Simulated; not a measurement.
**Nudged elastic band run: BClH$_{7}$N$_{3}$**

The input (input.yaml):

```yaml
crystal:
  periodic: [false, false, false]
  atoms:
    - { symbol: B, position_ang: [-0.020824, -0.178308, -0.055249] }
    - { symbol: "N", position_ang: [-0.065778, -0.001988, 1.392411] }
    - { symbol: H, position_ang: [-0.845232, -0.410021, 1.866667] }
    - { symbol: H, position_ang: [0.77204, -0.214418, 1.894344] }
    - { symbol: "N", position_ang: [1.230926, -0.119855, -0.723335] }
    - { symbol: H, position_ang: [2.078443, 0.118073, -0.260918] }
    - { symbol: H, position_ang: [1.313357, -0.110103, -1.714138] }
    - { symbol: "N", position_ang: [-1.232853, -0.391818, -0.764414] }
    - { symbol: H, position_ang: [-2.126681, -0.329374, -0.333109] }
    - { symbol: H, position_ang: [-1.280971, -0.399425, -1.757514] }
    - { symbol: Cl, position_ang: [-0.485611, 3.154394, 2.134252] }
    - { symbol: H, position_ang: [-0.314917, 1.919343, 1.797103] }
basis:
  gaussian: { orbitals: "6-31G*" }
hamiltonian:
  xc: hf
neb:
  order_check: false
  images: 7
  f_tol: 0.05
  max_iterations: 60
  final_atoms:
    - { symbol: B, position_ang: [0.63882897, 0.56671605, -0.77386348] }
    - { symbol: "N", position_ang: [-1.40137592, 0.08976379, 2.62889986] }
    - { symbol: H, position_ang: [-2.30710653, 0.25368386, 3.04035896] }
    - { symbol: H, position_ang: [-0.87266068, -0.48120168, 3.27643499] }
    - { symbol: "N", position_ang: [1.36525501, 0.47449869, -1.97534667] }
    - { symbol: H, position_ang: [1.22974098, -0.25594117, -2.63977362] }
    - { symbol: H, position_ang: [2.03769826, 1.15376001, -2.24744822] }
    - { symbol: "N", position_ang: [-0.33806383, -0.33455163, -0.34925261] }
    - { symbol: H, position_ang: [-0.59447833, -1.12878737, -0.89337301] }
    - { symbol: H, position_ang: [-0.81539466, -0.26280594, 0.52776211] }
    - { symbol: Cl, position_ang: [1.01780661, 1.98132479, 0.30574629] }
    - { symbol: H, position_ang: [-0.93835089, 0.9800406, 2.57595539] }
  initial_path:
    images:
      - { positions_ang: [[-0.020824, -0.178308, -0.055249], [-0.065778, -0.001988, 1.392411], [-0.845232, -0.410021, 1.866667], [0.77204, -0.214418, 1.894344], [1.230926, -0.119855, -0.723335], [2.078443, 0.118073, -0.260918], [1.313357, -0.110103, -1.714138], [-1.232853, -0.391818, -0.764414], [-2.126681, -0.329374, -0.333109], [-1.280971, -0.399425, -1.757514], [-0.485611, 3.154394, 2.134252], [-0.314917, 1.919343, 1.797103]] }
      - { positions_ang: [[-0.01615569, -0.13740845, -0.03820833], [-0.04304798, 0.02053318, 1.52179174], [-0.84441373, -0.34762471, 2.01667788], [0.8058974, -0.06231738, 2.02363176], [1.25540333, -0.10163602, -0.73767725], [2.00860422, -0.15488912, -0.44304816], [1.42722912, 0.13186015, -1.56427902], [-1.26349026, -0.31044074, -0.75856994], [-2.09907913, -0.46727374, -0.39698804], [-1.3657332, -0.12130187, -1.67039933], [-0.52330035, 2.85724784, 1.74990813], [-0.32001473, 1.72975085, 1.77326055]] }
      - { positions_ang: [[-0.01148738, -0.09650889, -0.02116765], [-0.02031796, 0.04305436, 1.65117249], [-0.84359546, -0.28522843, 2.16668876], [0.83975479, 0.08978325, 2.15291952], [1.27988066, -0.08341703, -0.75201951], [1.93876545, -0.42785124, -0.62517832], [1.54110123, 0.3738233, -1.41442004], [-1.29412751, -0.22906349, -0.75272588], [-2.07147726, -0.60517348, -0.46086708], [-1.45049539, 0.15682127, -1.58328465], [-0.56098971, 2.56010167, 1.36556427], [-0.32511246, 1.54015871, 1.74941809]] }
      - { positions_ang: [[-0.00681907, -0.05560934, -0.00412698], [0.00241205, 0.06557554, 1.78055323], [-0.84277719, -0.22283214, 2.31669964], [0.87361219, 0.24188387, 2.28220729], [1.30435799, -0.06519805, -0.76636176], [1.86892667, -0.70081336, -0.80730848], [1.65497335, 0.61578645, -1.26456106], [-1.32476477, -0.14768623, -0.74688183], [-2.04387539, -0.74307321, -0.52474612], [-1.53525759, 0.4349444, -1.49616998], [-0.59867906, 2.26295551, 0.9812204], [-0.33021019, 1.35056656, 1.72557564]] }
      - { positions_ang: [[-0.00215075, -0.01470979, 0.0129137], [0.02514207, 0.08809672, 1.90993397], [-0.84195892, -0.16043585, 2.46671052], [0.90746959, 0.39398449, 2.41149505], [1.32883532, -0.04697907, -0.78070401], [1.79908789, -0.97377547, -0.98943864], [1.76884547, 0.8577496, -1.11470208], [-1.35540203, -0.06630897, -0.74103777], [-2.01627351, -0.88097295, -0.58862516], [-1.62001979, 0.71306754, -1.4090553], [-0.63636842, 1.96580934, 0.59687653], [-0.33530792, 1.16097442, 1.70173319]] }
      - { positions_ang: [[0.15809418, 0.13064667, -0.1837806], [-0.33148742, 0.08851349, 2.08967545], [-1.20824582, -0.05690592, 2.61012263], [0.46243702, 0.17518795, 2.62773004], [1.33794024, 0.08339037, -1.07936468], [1.65675116, -0.7943169, -1.40202238], [1.83605866, 0.9317522, -1.39788862], [-1.10106748, -0.13336964, -0.64309148], [-1.66082472, -0.94292656, -0.66481212], [-1.41886351, 0.46909917, -0.92485095], [-0.22282466, 1.96968821, 0.52409397], [-0.48606866, 1.11574096, 1.92028874]] }
      - { positions_ang: [[0.31833911, 0.27600313, -0.38047489], [-0.68811692, 0.08893026, 2.26941692], [-1.57453272, 0.046624, 2.75353474], [0.01740446, -0.04360859, 2.84396502], [1.34704516, 0.21375981, -1.37802534], [1.51441444, -0.61485832, -1.81460613], [1.90327186, 1.00575481, -1.68107515], [-0.84673293, -0.2004303, -0.54514519], [-1.30537592, -1.00488016, -0.74099909], [-1.21770722, 0.2251308, -0.4406466], [0.1907191, 1.97356707, 0.45131141], [-0.63682941, 1.07050751, 2.13884429]] }
      - { positions_ang: [[0.47858404, 0.42135959, -0.57716919], [-1.04474642, 0.08934702, 2.44915839], [-1.94081962, 0.15015393, 2.89694685], [-0.42762811, -0.26240514, 3.06020001], [1.35615009, 0.34412925, -1.67668601], [1.37207771, -0.43539975, -2.22718988], [1.97048506, 1.07975741, -1.96426168], [-0.59239838, -0.26749097, -0.4471989], [-0.94992713, -1.06683377, -0.81718605], [-1.01655094, -0.01883757, 0.04355776], [0.60426286, 1.97744593, 0.37852885], [-0.78759015, 1.02527405, 2.35739984]] }
      - { positions_ang: [[0.63882897, 0.56671605, -0.77386348], [-1.40137592, 0.08976379, 2.62889986], [-2.30710653, 0.25368386, 3.04035896], [-0.87266068, -0.48120168, 3.27643499], [1.36525501, 0.47449869, -1.97534667], [1.22974098, -0.25594117, -2.63977362], [2.03769826, 1.15376001, -2.24744822], [-0.33806383, -0.33455163, -0.34925261], [-0.59447833, -1.12878737, -0.89337301], [-0.81539466, -0.26280594, 0.52776211], [1.01780661, 1.98132479, 0.30574629], [-0.93835089, 0.9800406, 2.57595539]] }
```

Command:

```bash
$ dft run input.yaml --threads 1 --pin off --max-ram 2048MiB --backend cpu --events-out ev --progress --plain --runs-dir out
```

Output, in part (warnings, iteration lines):

```
NEB end point (image 0): max|allowed force component| = 2.194e-2 eV/Å (the criterion of neb.relax_end_points is 1.000e-2)
WARN: NEB end point (image 8): max|allowed force component| = 3.397e-1 eV/Å (the criterion of neb.relax_end_points is 1.000e-2). That is over neb.f_tol: it is no minimum, so the barrier can be far off. Relax it first
NEB iter   1: max|band force component| = 7.740e1 eV/Å  barrier→ = 16.3641 eV  barrier← = 16.6691 eV  Δτ_max = 0.2000 Å  (315 SCF iters)
NEB iter   2: max|band force component| = 1.464e1 eV/Å  barrier→ = 4.1960 eV  barrier← = 4.5010 eV  Δτ_max = 0.2000 Å  (233 SCF iters)
NEB iter   3: max|band force component| = 1.003e1 eV/Å  barrier→ = 2.7457 eV  barrier← = 3.0507 eV  Δτ_max = 0.2000 Å  (228 SCF iters)
NEB iter   4: max|band force component| = 3.314e0 eV/Å  barrier→ = 2.1151 eV  barrier← = 2.4201 eV  Δτ_max = 0.2000 Å  (217 SCF iters)
NEB iter   5: max|band force component| = 1.665e0 eV/Å  barrier→ = 1.9498 eV  barrier← = 2.2549 eV  Δτ_max = 0.2000 Å  (220 SCF iters)
NEB iter   6: max|band force component| = 2.197e0 eV/Å  barrier→ = 1.5638 eV  barrier← = 1.8689 eV  Δτ_max = 0.1008 Å  (219 SCF iters)
NEB iter   7: max|band force component| = 1.811e0 eV/Å  barrier→ = 1.4342 eV  barrier← = 1.7393 eV  Δτ_max = 0.1001 Å  (221 SCF iters)
NEB iter   8: max|band force component| = 1.062e0 eV/Å  barrier→ = 1.2540 eV  barrier← = 1.5591 eV  Δτ_max = 0.1007 Å  (225 SCF iters)
NEB iter   9: max|band force component| = 6.035e-1 eV/Å  barrier→ = 1.1122 eV  barrier← = 1.4172 eV  Δτ_max = 0.1007 Å  (223 SCF iters)
NEB iter  10: max|band force component| = 7.517e-1 eV/Å  barrier→ = 1.0188 eV  barrier← = 1.3238 eV  Δτ_max = 0.0504 Å  (220 SCF iters)
NEB iter  11: max|band force component| = 4.933e-1 eV/Å  barrier→ = 0.9890 eV  barrier← = 1.2940 eV  CI = image 3  Δτ_max = 0.0504 Å  (228 SCF iters)
NEB iter  12: max|band force component| = 4.761e-1 eV/Å  barrier→ = 0.9566 eV  barrier← = 1.2617 eV  CI = image 3  Δτ_max = 0.1009 Å  (227 SCF iters)
NEB iter  13: max|band force component| = 4.698e-1 eV/Å  barrier→ = 0.9131 eV  barrier← = 1.2181 eV  CI = image 3  Δτ_max = 0.1001 Å  (220 SCF iters)
NEB iter  14: max|band force component| = 4.981e-1 eV/Å  barrier→ = 0.8738 eV  barrier← = 1.1789 eV  CI = image 3  Δτ_max = 0.0501 Å  (223 SCF iters)
NEB iter  15: max|band force component| = 4.927e-1 eV/Å  barrier→ = 0.8518 eV  barrier← = 1.1568 eV  CI = image 3  Δτ_max = 0.0501 Å  (219 SCF iters)
NEB iter  16: max|band force component| = 4.901e-1 eV/Å  barrier→ = 0.8215 eV  barrier← = 1.1266 eV  CI = image 3  Δτ_max = 0.1033 Å  (218 SCF iters)
NEB iter  17: max|band force component| = 4.968e-1 eV/Å  barrier→ = 0.7498 eV  barrier← = 1.0549 eV  CI = image 3  Δτ_max = 0.1000 Å  (222 SCF iters)
NEB iter  18: max|band force component| = 6.279e-1 eV/Å  barrier→ = 0.6678 eV  barrier← = 0.9728 eV  CI = image 3  Δτ_max = 0.0999 Å  (226 SCF iters)
NEB iter  19: max|band force component| = 7.040e-1 eV/Å  barrier→ = 0.5797 eV  barrier← = 0.8847 eV  CI = image 3  Δτ_max = 0.1001 Å  (223 SCF iters)
NEB iter  20: max|band force component| = 7.270e-1 eV/Å  barrier→ = 0.4868 eV  barrier← = 0.7919 eV  CI = image 3  Δτ_max = 0.0999 Å  (216 SCF iters)
NEB iter  21: max|band force component| = 7.979e-1 eV/Å  barrier→ = 0.4631 eV  barrier← = 0.7682 eV  CI = image 3  Δτ_max = 0.1009 Å  (216 SCF iters)
NEB iter  22: max|band force component| = 8.799e-1 eV/Å  barrier→ = 0.5237 eV  barrier← = 0.8288 eV  CI = image 3  Δτ_max = 0.0996 Å  (224 SCF iters)
NEB iter  23: max|band force component| = 9.673e-1 eV/Å  barrier→ = 0.4881 eV  barrier← = 0.7931 eV  CI = image 3  Δτ_max = 0.1002 Å  (204 SCF iters)
NEB iter  24: max|band force component| = 1.112e0 eV/Å  barrier→ = 0.4600 eV  barrier← = 0.7651 eV  CI = image 1  Δτ_max = 0.1993 Å  (223 SCF iters)
NEB iter  25: max|band force component| = 1.091e0 eV/Å  barrier→ = 0.4530 eV  barrier← = 0.7580 eV  CI = image 1  Δτ_max = 0.1006 Å  (220 SCF iters)
NEB iter  26: max|band force component| = 1.027e0 eV/Å  barrier→ = 0.4880 eV  barrier← = 0.7930 eV  CI = image 4  Δτ_max = 0.0999 Å  (227 SCF iters)
NEB iter  27: max|band force component| = 1.277e0 eV/Å  barrier→ = 0.5140 eV  barrier← = 0.8191 eV  CI = image 4  Δτ_max = 0.1002 Å  (226 SCF iters)
NEB iter  28: max|band force component| = 9.446e-1 eV/Å  barrier→ = 0.4371 eV  barrier← = 0.7421 eV  CI = image 1  Δτ_max = 0.1000 Å  (210 SCF iters)
NEB iter  29: max|band force component| = 7.845e-1 eV/Å  barrier→ = 0.4417 eV  barrier← = 0.7468 eV  CI = image 1  Δτ_max = 0.1010 Å  (225 SCF iters)
NEB iter  30: max|band force component| = 7.203e-1 eV/Å  barrier→ = 0.4437 eV  barrier← = 0.7487 eV  CI = image 1  Δτ_max = 0.2000 Å  (225 SCF iters)
NEB iter  31: max|band force component| = 8.894e-1 eV/Å  barrier→ = 0.4430 eV  barrier← = 0.7481 eV  CI = image 1  Δτ_max = 0.2000 Å  (221 SCF iters)
NEB iter  32: max|band force component| = 8.830e-1 eV/Å  barrier→ = 0.4428 eV  barrier← = 0.7478 eV  CI = image 1  Δτ_max = 0.2000 Å  (224 SCF iters)
NEB iter  33: max|band force component| = 9.066e-1 eV/Å  barrier→ = 0.4430 eV  barrier← = 0.7480 eV  CI = image 1  Δτ_max = 0.2000 Å  (224 SCF iters)
NEB iter  34: max|band force component| = 8.241e-1 eV/Å  barrier→ = 0.4424 eV  barrier← = 0.7475 eV  CI = image 1  Δτ_max = 0.2000 Å  (225 SCF iters)
NEB iter  35: max|band force component| = 8.620e-1 eV/Å  barrier→ = 0.4422 eV  barrier← = 0.7472 eV  CI = image 1  Δτ_max = 0.2000 Å  (223 SCF iters)
NEB iter  36: max|band force component| = 2.571e0 eV/Å  barrier→ = 0.5647 eV  barrier← = 0.8697 eV  CI = image 5  Δτ_max = 0.2000 Å  (216 SCF iters)
NEB iter  37: max|band force component| = 2.537e0 eV/Å  barrier→ = 0.5554 eV  barrier← = 0.8604 eV  CI = image 5  Δτ_max = 0.2000 Å  (212 SCF iters)
NEB iter  38: max|band force component| = 2.419e0 eV/Å  barrier→ = 0.5585 eV  barrier← = 0.8635 eV  CI = image 5  Δτ_max = 0.1968 Å  (221 SCF iters)
NEB iter  39: max|band force component| = 1.128e0 eV/Å  barrier→ = 0.5647 eV  barrier← = 0.8697 eV  CI = image 1  Δτ_max = 0.2000 Å  (225 SCF iters)
NEB iter  40: max|band force component| = 3.804e0 eV/Å  barrier→ = 1.0805 eV  barrier← = 1.3855 eV  CI = image 5  Δτ_max = 0.0998 Å  (230 SCF iters)
NEB iter  41: max|band force component| = 2.255e0 eV/Å  barrier→ = 0.9450 eV  barrier← = 1.2500 eV  CI = image 5  Δτ_max = 0.1997 Å  (217 SCF iters)
NEB iter  42: max|band force component| = 2.140e0 eV/Å  barrier→ = 0.6513 eV  barrier← = 0.9564 eV  CI = image 1  Δτ_max = 0.2000 Å  (221 SCF iters)
NEB iter  43: max|band force component| = 2.189e0 eV/Å  barrier→ = 0.6152 eV  barrier← = 0.9202 eV  CI = image 5  Δτ_max = 0.2000 Å  (221 SCF iters)
NEB iter  44: max|band force component| = 1.511e0 eV/Å  barrier→ = 0.7491 eV  barrier← = 1.0542 eV  CI = image 1  Δτ_max = 0.2000 Å  (221 SCF iters)
NEB iter  45: max|band force component| = 1.060e0 eV/Å  barrier→ = 0.6496 eV  barrier← = 0.9546 eV  CI = image 1  Δτ_max = 0.2000 Å  (224 SCF iters)
NEB iter  46: max|band force component| = 1.708e0 eV/Å  barrier→ = 0.5777 eV  barrier← = 0.8828 eV  CI = image 1  Δτ_max = 0.1999 Å  (223 SCF iters)
NEB iter  47: max|band force component| = 2.177e0 eV/Å  barrier→ = 0.5480 eV  barrier← = 0.8530 eV  CI = image 5  Δτ_max = 0.2000 Å  (222 SCF iters)
NEB iter  48: max|band force component| = 1.937e0 eV/Å  barrier→ = 0.6995 eV  barrier← = 1.0046 eV  CI = image 1  Δτ_max = 0.2000 Å  (220 SCF iters)
NEB iter  49: max|band force component| = 1.734e0 eV/Å  barrier→ = 0.5226 eV  barrier← = 0.8276 eV  CI = image 1  Δτ_max = 0.2000 Å  (221 SCF iters)
NEB iter  50: max|band force component| = 2.047e0 eV/Å  barrier→ = 0.4590 eV  barrier← = 0.7641 eV  CI = image 1  Δτ_max = 0.2000 Å  (219 SCF iters)
NEB iter  51: max|band force component| = 2.690e0 eV/Å  barrier→ = 0.5597 eV  barrier← = 0.8647 eV  CI = image 4  Δτ_max = 0.2000 Å  (218 SCF iters)
NEB iter  52: max|band force component| = 2.979e0 eV/Å  barrier→ = 0.5070 eV  barrier← = 0.8120 eV  CI = image 1  Δτ_max = 0.2000 Å  (220 SCF iters)
NEB iter  53: max|band force component| = 3.109e0 eV/Å  barrier→ = 0.6224 eV  barrier← = 0.9275 eV  CI = image 4  Δτ_max = 0.2000 Å  (225 SCF iters)
NEB iter  54: max|band force component| = 3.062e0 eV/Å  barrier→ = 0.5294 eV  barrier← = 0.8344 eV  CI = image 1  Δτ_max = 0.2000 Å  (219 SCF iters)
NEB iter  55: max|band force component| = 3.246e0 eV/Å  barrier→ = 0.7672 eV  barrier← = 1.0722 eV  CI = image 4  Δτ_max = 0.2000 Å  (213 SCF iters)
NEB iter  56: max|band force component| = 3.225e0 eV/Å  barrier→ = 0.6194 eV  barrier← = 0.9245 eV  CI = image 4  Δτ_max = 0.2000 Å  (215 SCF iters)
NEB iter  57: max|band force component| = 5.276e0 eV/Å  barrier→ = 0.6206 eV  barrier← = 0.9256 eV  CI = image 1  Δτ_max = 0.1978 Å  (227 SCF iters)
NEB iter  58: max|band force component| = 3.828e0 eV/Å  barrier→ = 0.5885 eV  barrier← = 0.8935 eV  CI = image 4  Δτ_max = 0.2000 Å  (208 SCF iters)
NEB iter  59: max|band force component| = 3.677e0 eV/Å  barrier→ = 0.6460 eV  barrier← = 0.9511 eV  CI = image 1  Δτ_max = 0.2000 Å  (215 SCF iters)
NEB iter  60: max|band force component| = 4.654e0 eV/Å  barrier→ = 1.1169 eV  barrier← = 1.4220 eV  CI = image 4  Δτ_max = 0.2000 Å  (220 SCF iters)
Error: NEB band did not converge after 60 iterations: max|band force component| = 4.65e0 eV/Å (threshold 5.0e-2); raise `neb.max_iterations` in a new run, which can start from the last band evaluated (`neb.initial_path`, with `crystal.atoms` and `neb.final_atoms` set to its first and last images), …
```

It did not converge within its limit. The band didn't meet its force threshold, so its energies are provisional: the largest band force was still 4.65 eV/Å, and over the last iterations the top moved between 0.59 and 1.12 eV. Neighbouring images lie up to 4.4 Å apart, so the band is torn or far too coarse. The end points aren't both relaxed to the band's threshold either. The orbitals stay closed-shell, which can raise the energy where a bond breaks towards radicals; this wasn't checked here.

Final band (atoms are numbered from 1 in the order of the input):

```tsv
image	path coordinate (Å)	energy (kcal/mol)	B1–N2 (Å)	Cl11–H12 (Å)	B1–Cl11 (Å)
0	0.00	0.0	1.46	1.29	4.01
1	1.96	12.3	1.41	1.27	3.78
2	6.33	1.8	1.42	1.29	4.42
3	10.71	4.0	1.44	1.27	3.96
4	15.07	25.8	1.51	1.62	3.77
5	17.72	3.8	1.53	1.82	3.58
6	20.37	1.5	2.77	2.59	1.84
7	23.01	-4.0	3.66	3.04	1.81
8	25.65	-7.0	4.00	3.16	1.82
```

Time of the run: 15 min on 1 thread of Arm Neoverse V1 (shared host), peak memory 0.2 GiB.
